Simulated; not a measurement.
Species: Hs V. Configuration: [Xe] 4f14 5d10 5f14 6s1.5 6p6 6d4 7p0.5 (fractional occupations, a model configuration). Calculated with a radial shooting solver on a logarithmic mesh with Libxc functionals: Dirac Kohn-Sham, LDA (Slater exchange, Perdew-Wang correlation), spin-unpolarised, spherical densities, finite nucleus; open shells are shared between the two j in proportion to 2j + 1; Fermi nuclear charge, rms radius 5.97 fm (estimated from 0.836 A^(1/3) + 0.57 fm).

Normalised radial functions P(r) = r R(r) (large component), r in bohr:

| r | 7s1/2 |
|---|---|
| 0.001226 | 0.0605 |
| 0.001438 | 0.0646 |
| 0.001688 | 0.0686 |
| 0.001981 | 0.0721 |
| 0.002324 | 0.0751 |
| 0.00275 | 0.0774 |
| 0.003227 | 0.0783 |
| 0.003786 | 0.0777 |
| 0.004443 | 0.0751 |
| 0.005214 | 0.0699 |
| 0.006119 | 0.0618 |
| 0.007181 | 0.0503 |
| 0.008495 | 0.0342 |
| 0.009968 | 0.0150 |
| 0.0117 | -0.0077 |
| 0.01373 | -0.0329 |
| 0.01611 | -0.0589 |
| 0.01891 | -0.0832 |
| 0.02219 | -0.1021 |
| 0.02624 | -0.1117 |
| 0.0308 | -0.1065 |
| 0.03614 | -0.0838 |
| 0.04241 | -0.0428 |
| 0.04977 | 0.0131 |
| 0.05841 | 0.0750 |
| 0.06854 | 0.1283 |
| 0.08108 | 0.1552 |
| 0.09515 | 0.1367 |
| 0.1117 | 0.0695 |
| 0.131 | -0.0340 |
| 0.1538 | -0.1413 |
| 0.1804 | -0.2066 |
| 0.2118 | -0.1902 |
| 0.2505 | -0.0739 |
| 0.294 | 0.0945 |
| 0.345 | 0.2435 |
| 0.4048 | 0.2916 |
| 0.4751 | 0.1954 |
| 0.5575 | -0.0193 |
| 0.6542 | -0.2622 |
| 0.7739 | -0.4252 |
| 0.9082 | -0.4108 |
| 1.066 | -0.2196 |
| 1.251 | 0.0918 |
| 1.468 | 0.4268 |
| 1.722 | 0.6871 |
| 2.021 | 0.8069 |
| 2.391 | 0.7669 |
| 2.806 | 0.6113 |
| 3.293 | 0.4105 |
| 3.864 | 0.2296 |
| 4.534 | 0.1049 |
| 5.321 | 0.0381 |
| 6.244 | 0.0106 |
| 7.387 | 0.0020 |
| 8.668 | 0.0003 |
| 10.17 | 0.0000 |
| 11.94 | 0.0000 |

7s1/2 (empty): eigenvalue -44.467 eV, 6 radial nodes at r = 0.0111, 0.0481, 0.125, 0.269, 0.551, 1.20 bohr, <r> = 2.27 bohr, 90 % of the charge inside 3.19 bohr.

Time and hardware: the calculation behind this needed 0.23 s (wall time) on one thread (processor not recorded).
